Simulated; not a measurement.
Series: Ge29H36 with surface Ge-H replaced by Ge-Cl. All species are isolated molecules in the gas phase. Each species was relaxed from one start; no search for lower structures was made at this level. All members: neutral, multiplicity 1. Level: PBE-D3(BJ)/def2-SVP.  The ionisation energy is E(N − 1 electrons) − E(N electrons) at the parent's geometry.

| species | k (number of Cl groups) | vertical ionisation energy (Delta-SCF) (eV) |
|---|---|---|
| Ge29H36 nanodot | 0 | 7.20 |
| Ge29H35(Cl)1 nanodot, groups spread as far apart as possible | 1 | 7.24 |
| Ge29H34(Cl)2 nanodot, groups spread as far apart as possible | 2 | 7.26 |
| Ge29H32(Cl)4 nanodot, groups spread as far apart as possible | 4 | withheld |
| Ge29H30(Cl)6 nanodot, groups spread as far apart as possible | 6 | 7.37 |

Question: Fit vertical ionisation energy (Delta-SCF) = a + b·x to the 4 complete rows by least squares, with x = k, the number of Cl groups. Give a, b and the rms residual, and predict the withheld value.

Answer: Means of the 4 rows: x̄ = 2.25, ȳ = 7.2675 eV. Σ(x − x̄)² = 20.75 and Σ(x − x̄)(y − ȳ) = 0.5725, so b = 0.028 and a = ȳ − b·x̄ = 7.205 eV. The rms residual is 0.005 eV. At x = 4 the line gives 7.32 eV. The run for Ge29H32(Cl)4 nanodot, groups spread as far apart as possible gave 7.32 eV, so the line is off by 0.00 eV, within twice the rms residual.

Codes: unnamed code.
